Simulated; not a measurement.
Au(CO)(SMe) (C2H3AuOS). Total charge 0; triplet. Geometry PBE-D4/def2-SVP, that of the neutral singlet; atoms count from 1.

Cartesian coordinates in Å:
```
Au -0.357 -1.071 -0.961
C -1.953 -1.933 -1.617
O -2.930 -2.421 -1.983
S 1.566 -0.078 -0.214
C 0.986 1.177 1.003
H 0.333 1.936 0.532
H 1.896 1.679 1.383
H 0.458 0.710 1.856
```

In the def2 sets Au takes a core potential; there is no spin–orbit coupling. At PBE0-D4/def2-TZVP a singlet of charge 0 lies 3.08 eV below the triplet at the same geometry.

**Question.** Estimate the Mulliken populations from the PBE0/def2-TZVP orbitals of the program.

**Answer.** 
```json
{"atom": "Au1", "charge (e)": "0.09", "spin (α − β)": "0.34", "d electrons": "9.39"}
{"atom": "C2", "charge (e)": "-0.12", "spin (α − β)": "0.44", "d electrons": "–"}
{"atom": "O3", "charge (e)": "-0.12", "spin (α − β)": "0.18", "d electrons": "–"}
{"atom": "S4", "charge (e)": "-0.01", "spin (α − β)": "0.97", "d electrons": "–"}
{"atom": "C5", "charge (e)": "-0.36", "spin (α − β)": "0.00", "d electrons": "–"}
{"atom": "H6", "charge (e)": "0.19", "spin (α − β)": "0.02", "d electrons": "–"}
{"atom": "H7", "charge (e)": "0.15", "spin (α − β)": "0.02", "d electrons": "–"}
{"atom": "H8", "charge (e)": "0.19", "spin (α − β)": "0.02", "d electrons": "–"}
```
Mulliken values depend strongly on the basis.

**Question.** Where does the spin sit?

**Answer.** Summed by element: Au 0.34, C 0.44, O 0.18, S 0.97, H 0.06, of 2 unpaired in all. Largest on single atoms: S4 0.97, C2 0.44, Au1 0.34.

**Question.** And the Mayer bond orders between heavy atoms (over 0.3)?

**Answer.** Au1–C2 1.17 (1.93 Å); Au1–S4 0.92 (2.29 Å); C2–O3 2.21 (1.15 Å); S4–C5 0.94 (1.84 Å).
